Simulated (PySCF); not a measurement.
## Ionisation energy of Ac⁸⁰⁺ by level of theory

Ac⁸⁰⁺ [He] 2s2 2p5 (2P) → Ac⁸¹⁺ [He] 2s2 2p4 (3P), as a difference of total energies. Calculation: PySCF 2.14, in an even-tempered Gaussian basis (18 s from 65 bohr⁻², ratio 2.2; 13 p from 84 bohr⁻², ratio 2.2; 5 d from 320 bohr⁻², ratio 2.4; 5 f from 490 bohr⁻², ratio 2.4; 4 g from 730 bohr⁻², ratio 2.4); the spin-free X2C one-electron Hamiltonian (Gaussian nucleus). Correlated levels: nothing frozen; virtual orbitals above 40 to 60 times the deepest correlated orbital energy dropped. The calculations carry no spin-orbit coupling.

```tsv
method	ionisation energy (eV)
UHF	24890.5
LDA	24881.5
PBE	24888.7
PBE0	24889.6
r2SCAN	24896.5
B3LYP	24890.8
BHandHLYP	24891.5
MP2 (all electrons)	24892.5
SCS-MP2 (all electrons)	24892.4
```

Spin-orbit coupling is strong in these open shells (close to jj coupling). The scalar numbers leave it out and a first-order estimate fails, so it can dominate the gap to the real levels.

For this ion Breit and QED terms and the two-electron picture change, all absent here, outweigh the differences among the correlated methods.

For comparison: 23890 ± 150 eV (theoretical estimate listed by NIST; NIST Atomic Spectra Database, ionization energies).
